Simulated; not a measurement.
Reactions of Cl₂H₂NOTa, SMILES `[NH2][Ta](=[O])([Cl])[Cl]`.

Computed with an electronic-structure code on PBE0-D4/def2-TZVP structures; ΔE is electronic, products minus reactants. CCSD(T)/CBS is the MP2 limit (def2-TZVPP, def2-QZVPP) plus CCSD(T) − MP2 in def2-TZVPP, frozen cores. This one scheme is used for every species. Elements past krypton have def2 core potentials. For Ta outer-core shells are correlated without core-valence functions, which leaves a few kJ/mol of doubt a bond. One conformer a species, not always the lowest.

(1) Order these by ΔE at CCSD(T)/CBS, lowest first. (Best estimate.)
A. `[NH2][Ta](=[O])([Cl])[Cl]` + NH₃ → `[NH2][Ta]([NH2])(=[O])[Cl]` + HCl
B. `[NH2][Ta](=[O])([Cl])[Cl]` + HCl → `[O]=[Ta]([Cl])([Cl])[Cl]` + NH₃
C. `[NH2][Ta](=[O])([Cl])[Cl]` + CH₄ → `[CH3][Ta]([NH2])(=[O])[Cl]` + HCl
D. `[NH2][Ta](=[O])([Cl])[Cl]` + CH₄ → `[CH3][Ta](=[O])([Cl])[Cl]` + NH₃
E. `[NH2][Ta](=[O])([Cl])[Cl]` + H₂O → `[O]=[Ta]([OH])([Cl])[Cl]` + NH₃

Largest T1 diagnostic: 0.020, for `[NH2][Ta]([NH2])(=[O])[Cl]`.

Answers

(1) B (-11.4 kcal/mol), E (-4.8 kcal/mol), A (+17.0 kcal/mol), D (+27.9 kcal/mol), C (+42.0 kcal/mol).

Wall times of runs on species here (2 to 10 atoms): PBE0-D4/def2-TZVPP single point (10 runs), 0.2 to 5.5 s each; CCSD(T)/def2-TZVPP single point (10 runs), 0.25 s to 7.8 min each. They ran on 2 to 4 threads of various AMD EPYC and Arm Neoverse processors (where recorded). Some hosts were shared, and the program was a development build.
